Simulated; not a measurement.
Spin polarisation of the 6d3 shell in Db. Start: [Rn] 5f14 6d(up 1.5, down 1.5) 7s2; electrons of 6d are moved from spin down to spin up, other shells keep equal spins. Method: non-relativistic Kohn-Sham, r2SCAN, spin-polarised, spherical densities, point nucleus; meta-GGA in the generalised Kohn-Sham scheme; computed with a radial shooting solver on a logarithmic mesh with Libxc functionals. Estimate the energy gained and the exchange splitting at a moment of 3 Bohr magnetons.

Answer. At moment 3 the spin-polarisation energy is -1.710 eV and the 6d exchange splitting 2.318 eV, that is 0.773 eV per Bohr magneton; E = -I m^2/4 would give I = 0.760 eV.

Time and hardware: of two timed runs behind this, the shorter took 0.31 s of wall time and the longer 0.38 s, on one thread (processor not recorded).
